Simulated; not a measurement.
Method: scalar-relativistic Kohn-Sham, LDA (Slater exchange, Perdew-Wang correlation), spin-unpolarised, spherical densities, finite nucleus; Fermi nuclear charge, rms radius of each element as measured or else 0.836 A^(1/3) + 0.57 fm; computed with a radial shooting solver on a logarithmic mesh with Libxc functionals. Response by self-consistent Sternheimer equations with the Hartree and adiabatic LDA kernel, the relativistic mass of each level held fixed and spin-orbit coupling left out. For heavy and open-shell atoms this level of theory can miss by tens of per cent. Rank Sg+, I, Xe, Er2+, Pt, Cu, S, Li (NIST ground configurations) by static dipole polarisability, largest first.

Answer. Li 146.2, Cu 39.20, Pt 38.16, Sg+ 35.31, I 34.19, Xe 28.73, S 21.61, Er2+ 8.325 bohr^3.

Time and hardware: 8 timed runs behind this needed 0.18 to 2.4 s of wall time each (median 1.3 s), on one thread (processor not recorded).
